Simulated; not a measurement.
Am71+, configuration [Ar] 3d6 (the NIST ground configuration).

All-electron calculation, scalar-relativistic Kohn-Sham, PBEsol, spin-polarised, spherical densities, finite nucleus; open shells are filled with parallel spins first (spin-orbit coupling, left out, can overturn this in heavy ions); Fermi nuclear charge, rms radius 5.9048 fm. Program: a radial shooting solver on a logarithmic mesh with Libxc functionals.

Energy parts (eV):
part                       energy
total                  -680329.30
kinetic                 833669.42
electron-nucleus      -1588284.06
Hartree                  82184.06
exchange-correlation     -7898.72

Orbitals (lengths in bohr, moments of r in powers of bohr; <r^-3> diverges for s and p1/2; r(90%) holds 90 % of the orbital's charge):
orbital,occ.,eigenvalue (eV),r(90%),<r^-3>
1s up,1,-130743.0,0.0242,-
1s down,1,-130742.5,0.0242,-
2s up,1,-29001.36,0.0850,-
2s down,1,-28977.43,0.0850,-
2p up,3,-24783.89,0.0835,54990
2p down,3,-24762.95,0.0834,55080
3s up,1,-10872.91,0.199,-
3s down,1,-10842.65,0.199,-
3p up,3,-9682.156,0.207,14840
3p down,3,-9652.996,0.208,14780
3d up,5,-8802.634,0.192,1629
3d down,1,-8766.212,0.192,1625

The highest occupied level is 3d down at -8766.2 eV. The electron density at the nucleus is 8.676e+06 e/bohr^3 (large components only). Spin moment in Bohr magnetons: 4. The spin density at the nucleus is -348.5 e/bohr^3 (1s -58.8, 2s -837.3, 3s 547.6).

Cost: the calculation behind this needed 0.12 s on one thread (processor not recorded).
